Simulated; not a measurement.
`[CH3][Al]([NH2])[Cl]` + `O[SiH3]` → `[CH3][Al]([Cl])[O][SiH3]` + NH₃ at 700 K and 1 bar (ligand exchange at the Al–N bond).

Gas-phase electronic energies from the program, PBE0-D4/def2-TZVP geometries. CCSD(T)/CBS adds triple-zeta CCSD(T) − MP2 to the extrapolated MP2 energy (def2 sets, frozen cores). This one scheme is used for every species. Each species was taken in one conformer, which may not be the lowest.

| species | CCSD(T)/CBS energy (Eh) | H − E (kJ/mol) | S (J/(mol·K)) |
| --- | --- | --- | --- |
| `[CH3][Al]([NH2])[Cl]` | -797.68797 | 237.0 | 448.7 |
| `O[SiH3]` | -366.69042 | 144.6 | 321.7 |
| `[CH3][Al]([Cl])[O][SiH3]` | -1107.89593 | 266.6 | 558.8 |
| NH₃ | -56.50880 | 116.9 | 226.5 |

H − E and S are ideal-gas, rigid-rotor, harmonic terms from PBE0-D4/def2-TZVP, for one conformer and one mirror image of each species. 1 Eh = 2625.50 kJ/mol, R = 8.31446 J/(mol·K).

Question: By hand: ΔE, ΔH, ΔS and ΔG.

Answer: ΔE = (-1107.89593) + (-56.50880) − (-797.68797) − (-366.69042) = -0.02634 Eh = -69.2 kJ/mol. Δ(H − E) = 266.6 + 116.9 − 237.0 − 144.6 = 1.9, so ΔH = -67.3 kJ/mol. ΔS = 558.8 + 226.5 − 448.7 − 321.7 = 14.9 J/(mol·K). ΔG = -67.3 − 700 × (14.9)/1000 = -77.7 kJ/mol.

Question: By hand: the equilibrium constant, and the temperature at which ΔG would vanish if ΔH and ΔS stayed fixed.

Answer: log₁₀ K = −ΔG/(RT ln 10) = 5.8. ΔH and −TΔS have one sign here, so there is no such temperature.

The number of gas molecules stays the same, so ΔS is small and ΔH decides. A doubt of 5 kJ/mol in ΔE shifts log₁₀ K by 0.4 here. Other conformers and mirror images would add mixing entropy, several J/(mol·K) or more a flexible species. Modes under 60 cm⁻¹, often nearly free rotors, make the harmonic entropy too high. These are equilibria of isolated gas molecules and say nothing of rates. Largest T1 diagnostic: 0.011 (customary marks: 0.02 for closed shells, 0.045 for open ones).

Wall times of runs on species here (4 to 11 atoms): PBE0-D4/def2-TZVP relaxation (4 runs), 2.4 s to 2.9 min each; PBE0-D4/def2-TZVP vibrational analysis (4 runs), 7.5 s to 3.7 min each. They ran on 2 to 4 threads of AMD EPYC 7R13 (where recorded). Some hosts were shared, and the program was a development build.
